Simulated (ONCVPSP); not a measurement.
**francium (Fr): excitation energies, all-electron against ONCV**

francium (Fr), optimised norm-conserving Vanderbilt (ONCV), made with ONCVPSP 4.0.1 (PBE, scalar-relativistic). Core [Xe] 4f14 5d10, reference 6s2 6p6 7s0.5 (charge +0.5). Waves: 6s+7s: rc 2.70 bohr, ncon 4, nbas 8, qcut 5.8 1/bohr, 2 projectors; 6p: rc 2.95 bohr, ncon 4, nbas 8, qcut 4.4 1/bohr, 1 projector; d scattering state at 0.06 Ha: rc 2.35 bohr, ncon 4, nbas 8, qcut 4.5 1/bohr, 1 projector. Local part: polynomial inside 2.25 bohr (lpopt 5, dvloc0 2 Ha). Core correction: polynomial model core, fcfact 0.35.

Energies are relative to the spin-unpolarised reference configuration 6s2 6p6 7s0.5; without spin polarisation the order of configurations can differ from experiment.

| valence configuration | charge | ΔE all-electron (eV) | error AE − PS (meV) |
| --- | --- | --- | --- |
| 6s2 6p6 7s1 | 0 | -1.534 | +0.1 |
| 6s2 6p6 7s0 | +1 | 2.501 | -0.2 |
| 6s2 6p6 7s0 7p1 | 0 | 0.073 | -2.4 |
| 6s2 6p6 6d1 7s0 | 0 | 0.392 | -0.3 |

Levels in the configuration 6s2 6p6 7s0:

| level | all-electron (eV) | pseudo (eV) |
| --- | --- | --- |
| 6s | -33.740 | -33.741 |
| 6p | -17.415 | -17.414 |

Run time: the ONCVPSP run behind this took 6.5 s of wall time on one thread (processor not recorded).
